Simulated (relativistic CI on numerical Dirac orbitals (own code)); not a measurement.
# Forbidden transitions in Db⁶³⁺

These numbers are calculated, not measured: Dirac-Coulomb-Breit CI, separate exchange-only KLI orbitals for each configuration, QED by a radiative potential, unscaled Slater integrals (own radial code, finite nucleus).

Configuration list (outside the closed core [Ar] 3d10): 4s2.4p6.4d6, 4s2.4p6.4d5.4f, 4s2.4p5.4d7, 4s2.4p4.4d8, 4s.4p6.4d7, 4s.4p6.4d6.4f, 4p6.4d8, 4s2.4p6.4d5.5s, 4s.4p5.4d8, 4s2.4p6.4d5.5d, 4s2.4p4.4d7.5s, 4s2.4p6.4d4.5s2, 4s2.4p6.4d5.6s, 4s.4p6.4d6.5s, 4p6.4d7.5s, 4s.4p6.4d5.5s2. Levels of other configurations are missing.

| λ vac (nm) | Lower | Upper | Type | A (s⁻¹) | E lower (cm⁻¹) | E upper (cm⁻¹) |
| --- | --- | --- | --- | --- | --- | --- |
| 9.6180 | 4s2.4p6.4d6 3F_4 [1] | 4s2.4p6.4d6 3F_3 [14] | M1 | 1.22e+06 | 0 | 1039721 |
| 9.9035 | 4s2.4p6.4d6 5D_3 [4] | 4s2.4p6.4d6 3F_2 [25] | M1 | 1.58e+06 | 864165 | 1873910 |
| 9.9474 | 4s2.4p6.4d6 5D_3 [4] | 4s2.4p6.4d6 1G_4 [24] | M1 | 9.92e+05 | 864165 | 1869451 |
| 9.9955 | 4s2.4p6.4d6 3P_2 [2] | 4s2.4p6.4d6 1D_2 [15] | M1 | 8.88e+05 | 39953 | 1040405 |
| 10.002 | 4s2.4p6.4d6 3P_2 [2] | 4s2.4p6.4d6 3F_3 [14] | M1 | 1.71e+06 | 39953 | 1039721 |
| 10.187 | 4s2.4p6.4d6 5D_4 [5] | 4s2.4p6.4d6 3F_3 [22] | M1 | 1.01e+06 | 867945 | 1849580 |
| 10.397 | 4s2.4p6.4d6 5D_1 [6] | 4s2.4p6.4d6 3D_1 [23] | M1 | 6.79e+06 | 888272 | 1850124 |
| 10.439 | 4s2.4p6.4d6 3F_4 [1] | 4s2.4p6.4d6 3D_3 [10] | M1 | 3.32e+06 | 0 | 957966 |
| 10.474 | 4s2.4p6.4d6 3G_5 [7] | 4s2.4p6.4d6 1G_4 [24] | M1 | 7.40e+06 | 914663 | 1869451 |
| 10.549 | 4s2.4p6.4d6 5D_4 [5] | 4s2.4p6.4d6 3H_5 [20] | M1 | 8.66e+05 | 867945 | 1815913 |
| 10.682 | 4s2.4p6.4d6 5D_3 [4] | 4s2.4p6.4d6 5D_3 [19] | M1 | 9.42e+06 | 864165 | 1800297 |
| 10.726 | 4s2.4p6.4d6 5D_4 [5] | 4s2.4p6.4d6 5D_3 [19] | M1 | 7.69e+06 | 867945 | 1800297 |
| 10.787 | 4s2.4p6.4d6 3F_2 [9] | 4s2.4p6.4d6 3F_2 [25] | M1 | 6.25e+06 | 946829 | 1873910 |
| 10.843 | 4s2.4p6.4d6 3G_5 [7] | 4s2.4p6.4d6 1I_6 [21] | M1 | 2.40e+06 | 914663 | 1836940 |
| 10.862 | 4s2.4p6.4d6 5D_4 [5] | 4s2.4p6.4d6 3H_4 [18] | M1 | 1.87e+07 | 867945 | 1788601 |
| 10.888 | 4s2.4p6.4d6 3H_6 [8] | 4s2.4p6.4d6 1I_6 [21] | M1 | 5.60e+06 | 918511 | 1836940 |
| 10.893 | 4s2.4p6.4d6 3P_2 [2] | 4s2.4p6.4d6 3D_3 [10] | M1 | 1.47e+06 | 39953 | 957966 |
| 10.918 | 4s2.4p6.4d6 3D_3 [10] | 4s2.4p6.4d6 3F_2 [25] | M1 | 3.71e+06 | 957966 | 1873910 |
| 10.933 | 4s2.4p6.4d6 3F_4 [1] | 4s2.4p6.4d6 3G_5 [7] | M1 | 2.98e+06 | 0 | 914663 |
| 10.971 | 4s2.4p6.4d6 3D_3 [10] | 4s2.4p6.4d6 1G_4 [24] | M1 | 1.84e+06 | 957966 | 1869451 |
| 11.027 | 4s2.4p6.4d6 3P_2 [2] | 4s2.4p6.4d6 3F_2 [9] | M1 | 8.57e+06 | 39953 | 946829 |
| 11.071 | 4s2.4p6.4d6 3F_2 [9] | 4s2.4p6.4d6 3D_1 [23] | M1 | 2.91e+06 | 946829 | 1850124 |
| 11.077 | 4s2.4p6.4d6 3F_2 [9] | 4s2.4p6.4d6 3F_3 [22] | M1 | 4.19e+06 | 946829 | 1849580 |
| 11.096 | 4s2.4p6.4d6 3G_5 [7] | 4s2.4p6.4d6 3H_5 [20] | M1 | 3.78e+06 | 914663 | 1815913 |
| 11.143 | 4s2.4p6.4d6 3H_6 [8] | 4s2.4p6.4d6 3H_5 [20] | M1 | 7.45e+06 | 918511 | 1815913 |
| 11.216 | 4s2.4p6.4d6 3D_3 [10] | 4s2.4p6.4d6 3F_3 [22] | M1 | 6.28e+06 | 957966 | 1849580 |
| 11.229 | 4s2.4p6.4d6 5D_3 [4] | 4s2.4p6.4d6 5D_2 [16] | M1 | 2.25e+07 | 864165 | 1754735 |
| 11.265 | 4s2.4p6.4d6 3P_0 [3] | 4s2.4p6.4d6 3P_1 [12] | M1 | 6.27e+06 | 143484 | 1031201 |
| 11.394 | 4s2.4p6.4d6 5D_1 [6] | 4s2.4p6.4d6 5D_0 [17] | M1 | 3.37e+07 | 888272 | 1765954 |
| 11.442 | 4s2.4p6.4d6 3G_5 [7] | 4s2.4p6.4d6 3H_4 [18] | M1 | 3.37e+06 | 914663 | 1788601 |
| 11.521 | 4s2.4p6.4d6 3F_4 [1] | 4s2.4p6.4d6 5D_4 [5] | M1 | 1.37e+07 | 0 | 867945 |
| 11.541 | 4s2.4p6.4d6 5D_1 [6] | 4s2.4p6.4d6 5D_2 [16] | M1 | 7.41e+06 | 888272 | 1754735 |
| 11.572 | 4s2.4p6.4d6 3F_4 [1] | 4s2.4p6.4d6 5D_3 [4] | M1 | 1.16e+07 | 0 | 864165 |
| 11.717 | 4s2.4p6.4d6 3F_2 [9] | 4s2.4p6.4d6 5D_3 [19] | M1 | 3.32e+06 | 946829 | 1800297 |
| 11.734 | 4s2.4p6.4d6 3P_0 [11] | 4s2.4p6.4d6 3D_1 [23] | M1 | 3.76e+06 | 997913 | 1850124 |
| 11.788 | 4s2.4p6.4d6 3P_2 [2] | 4s2.4p6.4d6 5D_1 [6] | M1 | 1.58e+07 | 39953 | 888272 |
| 11.872 | 4s2.4p6.4d6 3D_3 [10] | 4s2.4p6.4d6 5D_3 [19] | M1 | 1.17e+06 | 957966 | 1800297 |
| 12.039 | 4s2.4p6.4d6 3D_3 [10] | 4s2.4p6.4d6 3H_4 [18] | M1 | 9.91e+05 | 957966 | 1788601 |
| 12.052 | 4s2.4p6.4d6 3F_3 [14] | 4s2.4p6.4d6 1G_4 [24] | M1 | 6.05e+05 | 1039721 | 1869451 |
| 12.133 | 4s2.4p6.4d6 3P_2 [2] | 4s2.4p6.4d6 5D_3 [4] | M1 | 4.26e+06 | 39953 | 864165 |
| 12.211 | 4s2.4p6.4d6 3P_1 [12] | 4s2.4p6.4d6 3D_1 [23] | M1 | 3.09e+06 | 1031201 | 1850124 |
| 12.272 | 4s2.4p6.4d6 1G_4 [13] | 4s2.4p6.4d6 3F_3 [22] | M1 | 3.69e+06 | 1034748 | 1849580 |
| 12.350 | 4s2.4p6.4d6 1D_2 [15] | 4s2.4p6.4d6 3D_1 [23] | M1 | 2.99e+06 | 1040405 | 1850124 |
| 12.801 | 4s2.4p6.4d6 1G_4 [13] | 4s2.4p6.4d6 3H_5 [20] | M1 | 2.24e+06 | 1034748 | 1815913 |
| 13.427 | 4s2.4p6.4d6 3P_0 [3] | 4s2.4p6.4d6 5D_1 [6] | M1 | 2.65e+06 | 143484 | 888272 |

Terms are leading LS components. Brackets give the number of a level in order of energy, since labels repeat. The list gives strong lines, with weight on those to low levels, among the lowest 200 of 2774 levels, so that lines to higher ones, which can be the strongest, are missing. Levels whose partners in the same complex of configurations lie outside the list can be far off, and so can their lines. Rates are taken at the computed energies, electric ones in the length gauge.

At this charge energies of transitions that change n are usually good to better than 1 %, and those within a shell (Δn = 0) to a few per cent.

(1) From the table, what is the radiative lifetime of 4s2.4p6.4d6 3D_1?

## Answers

(1) The listed rates from this level add up to about 1.95e+07 s⁻¹, 100 % of its decay; with all channels τ = 5.10e-08 s.

LS names give the leading component of a level, which can be under half, so a name can repeat, a term be missing and a line seem to break the LS rules.

The calculation behind this took 1.3 s of wall time on one thread (processor not recorded).
